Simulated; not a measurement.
A made-up structure of CH$_{4}$BClSi, singlet:

B1  (-0.363, 1.287, -0.387)
C2  (-0.311, -0.211, -0.523)
Si3  (0.556, -1.026, 0.732)
Cl4  (0.256, 2.954, 0.160)
H5  (-0.925, 1.983, -1.180)
H6  (0.188, 1.778, 0.560)
H7  (1.171, -0.252, 1.825)
H8  (0.741, -2.493, 0.806)
(Å)

It is relaxed with PBE-D4/def2-SVP and then PBE0-D4/def2-TZVP. Atoms count as bonded within 1.22 times the sum of their covalent radii (H–H: 0.88 Å). The end point is not checked to be a true minimum.

Problem. Does its bonding change? (Judge from chemistry; the calculation decides.)

Solution. By the calculation: Yes. Formed: none; broken: B1–Cl4, B1–H6.

Where it ends: The first stage lowers the energy by 4.32 eV in 23 steps. It ends as a complex of CH₃BSi ([BH][C][SiH2]) + HCl:
```csv
atom,x (Å),y (Å),z (Å)
B1,-1.0135,0.8683,-1.0969
C2,-0.2336,0.2668,-0.1699
Si3,0.5712,-0.8167,0.8320
Cl4,1.1878,2.9592,1.1464
H5,-1.6698,1.4411,-1.8833
H6,0.5398,1.9975,0.5205
H7,1.5409,-0.4110,1.8719
H8,0.3901,-2.2851,0.7736
```

Labels in which every atom is bracketed show which atoms are joined, not bond orders.

For scale, one of the runs: PBE0-D4/def2-TZVP relaxation, 160 basis functions, launched by `dft run in.yaml --threads 2 --pin off --events-out ev --progress --plain --max-ram 4352MiB`. Hardware: 2 CPU threads of an Arm Neoverse V1, shared host. Wall time about 33 s.
